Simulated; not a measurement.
Species: Rb3+. Configuration: [Ar] 3d10 4s2 4p3.5 5p0.5 (fractional occupations, a model configuration).

Method: Dirac Kohn-Sham, PBE, spin-unpolarised, spherical densities, finite nucleus; open shells are shared between the two j in proportion to 2j + 1; Fermi nuclear charge, rms radius 4.2036 fm; computed with a radial shooting solver on a logarithmic mesh with Libxc functionals.

Energy parts (hartree):
part                       energy
total                 -2978.21765
kinetic                3063.14904
electron-nucleus      -7143.21104
Hartree                1201.41321
exchange-correlation    -99.56886

Orbitals (lengths in bohr, moments of r in powers of bohr; r(90%) holds 90 % of the orbital's charge):
[
 {"orbital": "1s1/2", "occ.": "2", "eigenvalue (hartree)": "-553.7593", "<1/r>": "37.88", "<r^4>": "0.00001234", "r(90%)": "0.0721"},
 {"orbital": "2s1/2", "occ.": "2", "eigenvalue (hartree)": "-75.23882", "<1/r>": "8.503", "<r^4>": "0.002397", "r(90%)": "0.275"},
 {"orbital": "2p1/2", "occ.": "2", "eigenvalue (hartree)": "-68.38088", "<1/r>": "8.473", "<r^4>": "0.001631", "r(90%)": "0.249"},
 {"orbital": "2p3/2", "occ.": "4", "eigenvalue (hartree)": "-66.14659", "<1/r>": "8.162", "<r^4>": "0.001781", "r(90%)": "0.255"},
 {"orbital": "3s1/2", "occ.": "2", "eigenvalue (hartree)": "-12.40392", "<1/r>": "2.825", "<r^4>": "0.1407", "r(90%)": "0.758"},
 {"orbital": "3p1/2", "occ.": "2", "eigenvalue (hartree)": "-9.94567", "<1/r>": "2.713", "<r^4>": "0.1559", "r(90%)": "0.778"},
 {"orbital": "3p3/2", "occ.": "4", "eigenvalue (hartree)": "-9.60947", "<1/r>": "2.639", "<r^4>": "0.1685", "r(90%)": "0.793"},
 {"orbital": "3d3/2", "occ.": "4", "eigenvalue (hartree)": "-5.30790", "<1/r>": "2.407", "<r^4>": "0.2276", "r(90%)": "0.848"},
 {"orbital": "3d5/2", "occ.": "6", "eigenvalue (hartree)": "-5.25065", "<1/r>": "2.388", "<r^4>": "0.2338", "r(90%)": "0.854"},
 {"orbital": "4s1/2", "occ.": "2", "eigenvalue (hartree)": "-2.46876", "<1/r>": "0.9743", "<r^4>": "6.939", "r(90%)": "2.01"},
 {"orbital": "4p1/2", "occ.": "1.16667", "eigenvalue (hartree)": "-1.85137", "<1/r>": "0.8654", "<r^4>": "11.12", "r(90%)": "2.26"},
 {"orbital": "4p3/2", "occ.": "2.33333", "eigenvalue (hartree)": "-1.81027", "<1/r>": "0.8482", "<r^4>": "11.87", "r(90%)": "2.30"},
 {"orbital": "5p1/2", "occ.": "0.166667", "eigenvalue (hartree)": "-0.67218", "<1/r>": "0.3585", "<r^4>": "320.4", "r(90%)": "5.22"},
 {"orbital": "5p3/2", "occ.": "0.333333", "eigenvalue (hartree)": "-0.66373", "<1/r>": "0.3537", "<r^4>": "335.4", "r(90%)": "5.28"}
]

The highest occupied level is 5p3/2 at -18.061 eV. The electron density at the nucleus is 5.496e+04 e/bohr^3. The density falls to 0.001 e/bohr^3 at r = 3.88 bohr.

Run time: the calculation behind this needed 0.16 s (wall time) on one thread (processor not recorded).
